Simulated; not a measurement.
Consider the formal loss of a carbene: `C[O][Sn]([CH3])([SH])[Cl]` → `[CH2]` (triplet) + `C[O][SnH]([SH])[Cl]`.

Program: an electronic-structure code. Geometries: PBE0-D4/def2-TZVP. ΔE: electronic, gas phase. CCSD(T)/CBS adds triple-zeta CCSD(T) − MP2 to the extrapolated MP2 energy (def2 sets, frozen cores). This one scheme is used for every species. Functionals use def2-TZVPP. B3LYP here is the variant with VWN-RPA as its local correlation; programs differ in this. Triplets are unrestricted, without spin–orbit coupling. Elements past krypton have def2 core potentials. For Sn outer-core shells are correlated without core-valence functions, which leaves a few kJ/mol of doubt a bond. Each species was taken in one conformer, which may not be the lowest.

`C[O][Sn]([CH3])([SH])[Cl]`:

```xyz
13

C    -0.883    1.596    1.484
O    -0.397    0.307    1.181
Sn   -0.038   -0.219   -0.663
C     0.556   -2.248   -0.609
S     1.434    1.376   -1.669
Cl   -2.021    0.057   -1.853
H    -0.904    1.700    2.572
H    -1.900    1.747    1.104
H    -0.242    2.388    1.076
H     1.462   -2.338   -0.011
H     0.742   -2.594   -1.624
H    -0.247   -2.827   -0.155
H     2.438    1.054   -0.833
```

`[CH2]` (triplet):

Z-matrix (Å, degrees):
```
C
H 1 1.079
H 1 1.079 2 134.9
```

`C[O][SnH]([SH])[Cl]`:

Cartesian coordinates in Å:
```
C 1.180 -0.782 0.902
O -0.056 -1.231 0.394
Sn -1.154 -0.068 -0.713
S -1.502 2.027 0.374
Cl 0.098 0.418 -2.613
H 1.916 -0.626 0.105
H 1.081 0.150 1.472
H 1.563 -1.553 1.575
H -2.546 -0.953 -1.091
H -0.579 2.619 -0.404
```

Q: Is it downhill or uphill in electronic energy at CCSD(T)/CBS, and by how much? (Best estimate.)

A: The calculation gave: Uphill: ΔE = +115.4 kcal/mol.

Q: What do these levels give: r2SCAN-D4, ωB97X-V, B2PLYP, B3LYP, HF/def2-TZVPP, SCS-MP2/def2-TZVPP? (Best estimate.)

A: The calculation gave: r2SCAN-D4 108.8, ωB97X-V 116.0, B2PLYP 112.3, B3LYP 109.8, HF/def2-TZVPP 77.7, SCS-MP2/def2-TZVPP 115.9 kcal/mol.

Largest T1 diagnostic among the species: 0.013.

In def2-TZVPP, CCSD(T) changes the Hartree–Fock value by +34.5 kcal/mol (the triples alone add +3.0 kcal/mol) and MP2 changes it by +38.8 kcal/mol. The D4 term adds +2.7 kcal/mol with B3LYP and +1.5 kcal/mol with PBE0; it sums over pairs of atoms, weighted by their polarisabilities, and B3LYP, whose exchange is more repulsive, gets the larger term.

Wall times of runs on species here (3 to 13 atoms): PBE0-D4/def2-TZVPP single point (3 runs), 0.5 to 6 s each on 2 to 4 threads, plus one NVIDIA H100 GPU for one of the runs; wB97X-V/def2-TZVPP single point (3 runs), 0.96 to 10 s each on 2 to 4 threads, plus one NVIDIA H100 GPU for one of the runs; CCSD(T)/def2-TZVPP single point (3 runs), 1 to 86 s each on 2 to 4 threads, plus one NVIDIA H100 GPU for one of the runs; PBE0-D4/def2-TZVP vibrational analysis (2 runs), 1.9 s to 2.4 min each on 2 to 4 threads. The processor was AMD EPYC 7R13 (where recorded). Some hosts and some GPUs were shared, and the program was a development build.
